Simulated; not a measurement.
Reactions of `[CH3][Ga]([NH2])[SH]`.

Gas-phase electronic energies from the program, PBE0-D4/def2-TZVP geometries. CCSD(T)/CBS adds triple-zeta CCSD(T) − MP2 to the extrapolated MP2 energy (def2 sets, frozen cores). This one scheme is used for every species. DFT in def2-TZVPP. For Ga outer-core shells are correlated without core-valence functions, which leaves a few kJ/mol of doubt a bond. Scalar relativity is left out up to krypton. One conformer a species, not always the lowest.

| reaction | PBE-D4 (eV) | HF/CBS(def2) (eV) | MP2/CBS(def2) (eV) | ωB97X-V (eV) | CCSD(T)/CBS(def2) (eV) |
| --- | --- | --- | --- | --- | --- |
| `[CH3][Ga]([NH2])[SH]` + dimethylamine → `C[N](C)[Ga]([NH2])[SH]` + CH₄ | -0.40 | -0.36 | -0.49 | -0.42 | -0.45 |
| `[CH3][Ga]([NH2])[SH]` + H–F → `[NH2][Ga]([F])[SH]` + CH₄ | -0.98 | -1.28 | -0.91 | -1.08 | -0.93 |
| `[CH3][Ga]([NH2])[SH]` + NH₃ → `[NH2][Ga]([NH2])[SH]` + CH₄ | -0.36 | -0.53 | -0.43 | -0.43 | -0.41 |
| `[CH3][Ga]([NH2])[SH]` + `CN(C)C` → `C[N](C)[Ga]([NH2])[SH]` + ethane | -0.46 | -0.52 | -0.53 | -0.49 | -0.52 |
| `[CH3][Ga]([NH2])[SH]` + H₂ → `[CH3][GaH][SH]` + NH₃ | 0.18 | 0.06 | 0.35 | 0.20 | 0.27 |
| `[CH3][Ga]([NH2])[SH]` + fluoromethane → `[CH3][Ga]([SH])[CH2]F` + NH₃ | 0.59 | 0.85 | 0.75 | 0.69 | 0.71 |
| `[CH3][Ga]([NH2])[SH]` + `C=CF` → `[CH3][GaH][NH2]` + `C=C(F)S` | 1.35 | 1.60 | 1.51 | 1.43 | 1.50 |
| `[CH3][Ga]([NH2])[SH]` + CH₃OH → `C[O][Ga]([CH3])[SH]` + NH₃ | -0.23 | -0.17 | -0.18 | -0.21 | -0.19 |
| `[CH3][Ga]([NH2])[SH]` + H₂O → `[CH3][Ga]([NH2])[OH]` + H₂S | 0.38 | 0.28 | 0.38 | 0.30 | 0.36 |
| `[CH3][Ga]([NH2])[SH]` + H₂S → `[NH2][Ga]([SH])[SH]` + CH₄ | -1.03 | -1.09 | -1.03 | -1.01 | -1.00 |

Largest T1 diagnostic: 0.013, for `[NH2][Ga]([F])[SH]`.

Wall-clock times of runs on species here (2 to 15 atoms): PBE-D4/def2-TZVPP single point (23 runs), 0.1 to 16 s each on 2 to 4 threads, plus one NVIDIA H100 GPU for 2 of the runs; PBE0-D4/def2-TZVP vibrational analysis (20 runs), 0.15 s to 3.4 min each on 2 to 4 threads, plus one NVIDIA H100 GPU for 2 of the runs. They ran on various AMD EPYC, Arm Neoverse and Intel Xeon processors (where recorded). Some hosts and some GPUs were shared, and the program was a development build.
